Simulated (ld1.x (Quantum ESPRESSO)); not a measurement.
# PBE PAW dataset for Zn, scalar-relativistic all-electron reference.

```json
{"Element": "Zn (Z = 30)", "Generator": "ld1.x (Quantum ESPRESSO) 7.5", "Type": "PAW", "Functional": "PBE", "Relativity": "scalar-relativistic", "Frozen core": "[Ar]", "Valence charge": "12", "Reference configuration": "3d10 4s1.75 4p0.25", "Partial waves": "4s (bound): rcut 1.25, rcutus 1.65 bohr; 4s channel at 0.25 Ry: rcut 1.25, rcutus 1.65 bohr; 4p (bound): rcut 2.75, rcutus 3.60 bohr; 4p channel at 1.25 Ry: rcut 2.75, rcutus 3.60 bohr; 3d (bound): rcut 0.90, rcutus 1.00 bohr; 3d channel at 1.3 Ry: rcut 0.90, rcutus 1.00 bohr", "Local potential": "all-electron potential smoothed inside 1.20 bohr (lloc = -1)", "Core correction": "Bessel-smoothed model core inside 0.80 bohr", "Augmentation charge": "BESSEL, radius 0.70 bohr"}
```

All-electron outer shells of the reference configuration (PBE, scalar-relativistic, ld1.x):

```
shell  level (eV)  outermost node (bohr)  outermost maximum (bohr)
   3s     -129.85                   0.28                      0.59
   3p      -84.02                   0.25                      0.59
   3d      -10.75                      –                      0.57
   4s       -6.38                   0.85                      2.09
   4p       -1.41                   0.92                      3.04
```

Q: Does the generator finish with these settings?

A: No. ld1.x (Quantum ESPRESSO) 7.5 stopped with "run_pseudo: Errors in PS-KS equation": the pseudo-atom solver did not find the valence states with the expected number of nodes, which is the usual sign of a ghost state. Before that it printed "Warning: n=1, l=0 expected 0 nodes, found 1".

Time and hardware: the calculation behind this lasted 0.68 s of wall time on one thread (processor not recorded).
